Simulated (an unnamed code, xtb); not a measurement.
Breaking the N7–H8 bond in CH6BN (SMILES CBN) (multiplicity 1 held, fragments rigid). Energies count from the point at 1.006 Å.
Geometry at that point (charge 0, multiplicity 1):
```xyz
9

B     -0.4047    -0.1348     0.3262
H     -1.2416    -0.4800     1.1105
C      1.1076    -0.5000     0.5440
H      1.2344    -1.5857     0.6075
H      1.4628    -0.1066     1.5020
H      1.7750    -0.1295    -0.2390
N     -0.8350     0.5994    -0.7779
H     -1.7976     0.8444    -0.9374
H     -0.2103     0.9357    -1.4934
```

| level | energy at R = 3.219 Å (kcal/mol) | cost |
|---|---|---|
| GFN2-xTB | 128.67 | - |
| R-HF/cc-pVDZ | 219.13 | - |
| U-HF/cc-pVDZ | 103.07 | - |
| R-MP2/cc-pVDZ | 150.86 | - |
| U-MP2/cc-pVDZ | 127.99 | - |
| R-SCS-MP2/cc-pVDZ | 142.81 | - |
| U-SCS-MP2/cc-pVDZ | 128.10 | - |
| R-CCSD/cc-pVDZ | 140.25 | - |
| U-CCSD/cc-pVDZ | 124.57 | - |
| R-CCSD(T)/cc-pVDZ | 117.40 | - |
| U-CCSD(T)/cc-pVDZ | 124.53 | - |
| CASSCF(2,2)/cc-pVDZ | 116.21 | - |
| SC-NEVPT2 on CASSCF(2,2)/cc-pVDZ | 127.22 | ×1 |
| FIC-NEVPT4(SD) on CASSCF(2,2)/cc-pVDZ | 125.45 | ×1 |
| FIC-MRCISD on CASSCF(2,2)/cc-pVDZ | 124.72 | - |
| FIC-MRCISD+Q on CASSCF(2,2)/cc-pVDZ | 125.01 | ×1 |

The rows run from 103.07 (U-HF/cc-pVDZ) to 219.13 kcal/mol (R-HF/cc-pVDZ). In cc-pVDZ the value moves R-HF 219.13, R-MP2 150.86, R-CCSD 140.25, R-CCSD(T) 117.40, a shift of -101.73 from R-HF to R-CCSD(T). At this stretch restricted coupled cluster fails, so neither of its values is the bond's true energy: R-CCSD ends too high and R-CCSD(T) falls too low, beside 124.53 from U-CCSD(T) and 125.01 kcal/mol from FIC-MRCISD+Q.

R- and RO- levels are restricted; in cc, def2 and unpolarised 6-31G sets they are followed outwards from rest. Unrestricted levels (U-) break spin symmetry where that is lower. Active spaces are followed from a long bond inwards. Curves can end on different states.

Frozen-core correlation.

Doubts at one or more of the structures used: a restricted determinant that unrestricted orbitals would lower (R-HF/cc-pVDZ, R-MP2/cc-pVDZ, R-SCS-MP2/cc-pVDZ, R-CCSD/cc-pVDZ, R-CCSD(T)/cc-pVDZ); a spin-contaminated determinant (U-HF/cc-pVDZ, U-MP2/cc-pVDZ, U-SCS-MP2/cc-pVDZ, U-CCSD/cc-pVDZ, U-CCSD(T)/cc-pVDZ); other coupled-cluster roots lie near (R-CCSD/cc-pVDZ, R-CCSD(T)/cc-pVDZ).

Codes used: unnamed code (Gaussian orbitals); xtb for the GFN methods. Each number belongs to the level named beside it. The GFN methods have no spin term and hold the electronic entropy of 300 K.

Costs are rough ratios of core time to SC-NEVPT2 on CASSCF(2,2)/cc-pVDZ (about 4 s over the structures, on one shared machine); a dash marks a level with no comparable run of its own.

The unnamed code is a first-principles code.
